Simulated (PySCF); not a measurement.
C2H4N (SMILES CC#[NH+]), charge +1, singlet, geometry from GFN2-xTB.

PySCF was given this input:
```python
from pyscf import gto, scf, dft, tdscf

mol = gto.Mole()
mol.atom = '''
    C     0.00334141    0.00125523   -1.23755640
    C    -0.00040118   -0.00015071    0.14858327
    N    -0.00350170   -0.00131545    1.29692576
    H     0.00839961    1.03012222   -1.61351707
    H     0.89303023   -0.51610608   -1.61269688
    H    -0.88835179   -0.50910325   -1.61749951
    H    -0.00620750   -0.00233191    2.29907192
'''
mol.basis = '6-31g*'
mol.charge = 1
mol.verbose = 4
mol.build()

mf = dft.RKS(mol)
mf.xc = 'pbe0'
mf.kernel()
td = mf.TDA()
td.nstates = 5
td.kernel()
td.analyze()
```

**Question.** Estimate the number of basis functions that PBE0/6-31G*, TDA in PySCF returns for this input.

**Answer.** 50

**Question.** Give the HOMO-LUMO gap at the level PBE0/6-31G*, TDA.

**Answer.** 10.48 eV

**Question.** Estimate the lowest excitation energy found that PBE0/6-31G*, TDA returns for this input.

**Answer.** 8.05 eV
